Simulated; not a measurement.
The numbers below are computed, except where a source is named.
Tm2+, 67 electrons, occupied as [Kr] 4d10 4f13 5s1 5p6 6s1 (not the ground configuration).

Level of theory: scalar-relativistic Kohn-Sham, r2SCAN, spin-unpolarised, spherical densities, finite nucleus; meta-GGA in the generalised Kohn-Sham scheme; Fermi nuclear charge, rms radius 5.2256 fm (a radial shooting solver on a logarithmic mesh with Libxc functionals).

Energy parts (hartree):
total: -13564.6417
kinetic: 14741.4004
electron-nucleus: -33287.7943
Hartree: 5266.6364
exchange-correlation: -284.8842

Orbitals (lengths in bohr, moments of r in powers of bohr; <r^-3> diverges for s and p1/2; r(max) is where P^2 peaks):
| orbital | occ. | eigenvalue (hartree) | <r^-3> | <r> | <r^2> | r(max) |
|---|---|---|---|---|---|---|
| 1s | 2 | -2182.224 | - | 0.02001 | 0.0005487 | 0.01261 |
| 2s | 2 | -369.6983 | - | 0.08486 | 0.008513 | 0.07186 |
| 2p | 6 | -326.4060 | 15130 | 0.07542 | 0.006947 | 0.05855 |
| 3s | 2 | -84.00429 | - | 0.2207 | 0.05566 | 0.2030 |
| 3p | 6 | -70.82886 | 3292 | 0.2201 | 0.05616 | 0.2000 |
| 3d | 10 | -54.54854 | 433.1 | 0.1999 | 0.04687 | 0.1634 |
| 4s | 2 | -17.34972 | - | 0.4983 | 0.2802 | 0.4646 |
| 4p | 6 | -13.00405 | 737.2 | 0.5287 | 0.3180 | 0.4859 |
| 4d | 10 | -7.20490 | 81.81 | 0.5723 | 0.3803 | 0.5018 |
| 4f | 13 | -0.88656 | 11.63 | 0.7743 | 0.7961 | 0.4977 |
| 5s | 1 | -2.77906 | - | 1.219 | 1.670 | 1.090 |
| 5p | 6 | -1.75919 | 95.32 | 1.426 | 2.305 | 1.240 |
| 6s | 1 | -0.62405 | - | 3.182 | 11.29 | 2.877 |

The highest occupied level is 6s at -16.981 eV. The density falls to 0.001 e/bohr^3 at r = 4.15 bohr. Summed over all electrons, <r^2> = 44.39 bohr^2, which gives a Langevin (diamagnetic) susceptibility term of -35.2 x 10^-6 cm^3/mol. The electron density at the nucleus is 1.001e+06 e/bohr^3 (large components only).

The calculation behind this needed 0.14 s (wall time) on one thread (processor not recorded).
